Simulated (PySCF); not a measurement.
5-ethynylpyrimidine (C₆H₄N₂), SMILES C#Cc1cncnc1. Heavy atoms are numbered as in [CH:1]#[C:2][c:3]1[cH:4][n:5][cH:6][n:7][cH:8]1. Hydrogens are named by the atom that carries them.

The structure is a stationary point at PBE0-D3(BJ)/def2-SVP.

The numbers are results of PySCF with PBE/def2-TZVP, not measurements.

ESP charges are fitted to the potential on shells at 1.4 to 2.0 van der Waals radii. Atomic charges (e), one atom of each kind:

```csv
atom,IAO,ESP fit,Mulliken,Löwdin,meta-Löwdin
C1 (CH),-0.21,-0.31,-0.11,-0.06,-0.19
C2,-0.03,-0.10,0.02,-0.07,?
C3,-0.06,-0.29,-0.01,-0.16,?
C4 (CH),0.02,0.56,-0.09,-0.14,0.03
N5,-0.28,-0.78,-0.15,0.14,-0.24
C6 (CH),0.11,0.78,0.03,-0.28,0.10
H on C1,0.21,0.28,0.17,0.13,?
H on C4,0.17,0.05,0.13,0.15,?
H on C6,0.16,0.00,0.13,0.14,0.13
```

Q: Some entries are withheld; supply them. (An estimate is asked for; the answer gives what the named calculation found.)

A: 
- C2, meta-Löwdin: -0.04
- C3, meta-Löwdin: -0.04
- H on C1, meta-Löwdin: 0.18
- H on C4, meta-Löwdin: 0.14

Computed Mayer and Wiberg (Löwdin basis) orders of the bonds:
```tsv
bond	Mayer	Wiberg
C1–C2	2.64	2.87
C2–C3	1.23	1.28
C3–C4	1.33	1.43
C4–N5	1.55	1.81
N5–C6	1.47	1.80
C6–N7	1.47	1.80
C3–C8	1.33	1.43
N7–C8	1.55	1.81
```
